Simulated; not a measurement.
Values are calculated unless marked as measured or tabulated.
Rg, configuration [Rn] 5f14 6d10 7s1 (a chosen configuration; the ground configuration is not known). Level of theory: scalar-relativistic Kohn-Sham, PBE, spin-polarised, spherical densities, point nucleus; open shells are filled with parallel spins first (spin-orbit coupling, left out, can overturn this in heavy ions) (a radial shooting solver on a logarithmic mesh with Libxc functionals).

Radial electron density D(r) = 4 pi r^2 rho(r):

r (bohr),D(r) (e/bohr),spin D(r)
0.002518,139.0,0.00415
0.002932,150.7,0.00421
0.00344,161.4,0.00411
0.004005,169.3,0.00383
0.0047,174.2,0.00332
0.005471,175.2,0.00264
0.006421,172.3,0.00176
0.007475,166.1,0.000892
0.008772,157.7,0.000132
0.01021,150.1,-0.000207
0.01198,145.6,0.0000971
0.01395,147.8,0.00118
0.01637,159.0,0.00308
0.01906,177.5,0.00523
0.02237,201.4,0.00700
0.02604,221.6,0.00726
0.03056,232.1,0.00531
0.03557,227.4,0.00168
0.04174,209.5,-0.00212
0.0486,190.7,-0.00305
0.05703,183.3,0.000589
0.06639,194.8,0.00682
0.07791,218.1,0.0109
0.0907,231.0,0.00815
0.1064,218.1,0.00115
0.1239,186.4,0.000166
0.1454,159.5,0.0104
0.1693,159.5,0.0202
0.1986,175.7,0.0133
0.2313,176.2,-0.00319
0.2714,145.1,0.000995
0.3159,103.1,0.0324
0.3708,75.61,0.0480
0.4316,71.91,0.0137
0.5065,74.20,-0.0223
0.5897,67.70,0.0162
0.692,52.72,0.102
0.8056,38.75,0.115
0.9453,28.54,0.0206
1.101,22.07,-0.0637
1.291,16.67,-0.00760
1.503,12.25,0.190
1.764,8.420,0.425
2.054,5.633,0.549
2.41,3.480,0.528
2.806,2.041,0.406
3.293,1.046,0.249
3.834,0.4916,0.129
4.499,0.1921,0.0531
5.237,0.06709,0.0187
6.146,0.01810,0.00484
7.155,0.004153,0.00100
8.396,0.0006729,0.000133

D(r) has 5 maxima, at r = 0.00530, 0.0313, 0.0914, 0.215, 0.498 bohr, and minima at 0.0124, 0.0561, 0.156, 0.411 bohr, inside which lie 1.78, 10.54, 30.22, 62.74 electrons.

The run behind this took 0.42 s of wall time on one thread (processor not recorded).
